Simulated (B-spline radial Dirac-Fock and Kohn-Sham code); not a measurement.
# Hs⁷⁹⁺: scattering cross sections and density moments

System: Hs⁷⁹⁺ in the configuration [Ar] 3d10 4s1 (predicted ground configuration).

These are calculated numbers from an atomic code on a B-spline grid; the model is configuration-average Dirac-Fock orbitals.

| Item | Value |
| --- | --- |
| Sum of ⟨r⟩ | 2.604 bohr |
| Sum of ⟨r²⟩ | 0.3392 bohr² |
| Sum of ⟨1/r⟩ | 858.26 per bohr |
| Langevin diamagnetic susceptibility | -0.269 × 10⁻⁶ cm³/mol |
| Lamb shielding (α²/3)Σ⟨1/r⟩ | 15230 ppm |

Coherent scattering is the Thomson cross section weighted by f₀², without anomalous dispersion; incoherent scattering is Klein-Nishina weighted by S. The Lamb formula is the non-relativistic shielding expression. Electron correlation is left out. A dash stands where the photon energy is too low for the impulse approximation behind that column.

```
hν (keV)  coherent (b)  incoherent (b)  incoherent per electron (b)
       1         559.2               –                            –
       2         558.2               –                            –
       5         551.7               –                            –
      10         529.6               –                            –
      20         455.7               –                            –
      30         368.6           2.762                       0.0953
     500         6.449           7.495                        0.258
    1000         1.806           5.831                        0.201
```

Incoherent scattering overtakes coherent scattering between 30 and 500 keV.
